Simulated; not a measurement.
C3H9FGe, SMILES `[CH3][Ge]([CH3])([CH3])[F]`, relaxed with RKS PBE0-D4/def2-TZVP in the Gaussian-basis code of the program from a PBE-D4/def2-SVP geometry. The force threshold is 0.005 eV/Å; the program also tests the step.

Charge 0, multiplicity 1.

Start:

```xyz
14

C    -1.083   -1.520   -0.277
Ge   -0.285    0.204    0.193
C     1.196    0.037    1.461
C     0.175    1.278   -1.378
F    -1.555    1.111    1.045
H    -1.405   -2.058    0.636
H    -0.346   -2.150   -0.816
H    -1.964   -1.372   -0.931
H     0.866   -0.501    2.371
H     1.567    1.038    1.756
H     2.032   -0.528    1.002
H     0.976    0.779   -1.960
H     0.535    2.279   -1.070
H    -0.709    1.404   -2.032
```

| step | energy (eV) | largest force (eV/Å) | largest move (Å) |
| --- | --- | --- | --- |
| 1 | -62483.8681 | 0.531 | 0.000 |
| 2 | -62483.9172 | 0.170 | 0.032 |
| 3 | -62483.9219 | 0.068 | 0.016 |
| 4 | -62483.9220 | 0.001 | 0.003 |

End:

```xyz
14

C    -1.077   -1.515   -0.275
Ge   -0.267    0.191    0.179
C     1.191    0.037    1.454
C     0.177    1.272   -1.373
F    -1.523    1.088    1.021
H    -1.395   -2.033    0.630
H    -0.365   -2.149   -0.808
H    -1.949   -1.359   -0.913
H     0.854   -0.491    2.347
H     1.542    1.027    1.744
H     2.026   -0.515    1.017
H     0.961    0.793   -1.963
H     0.529    2.255   -1.058
H    -0.703    1.402   -2.004
```

Run time 21 s (4 threads of an Arm Neoverse V2 on a shared host); peak host memory 0.7 GiB.
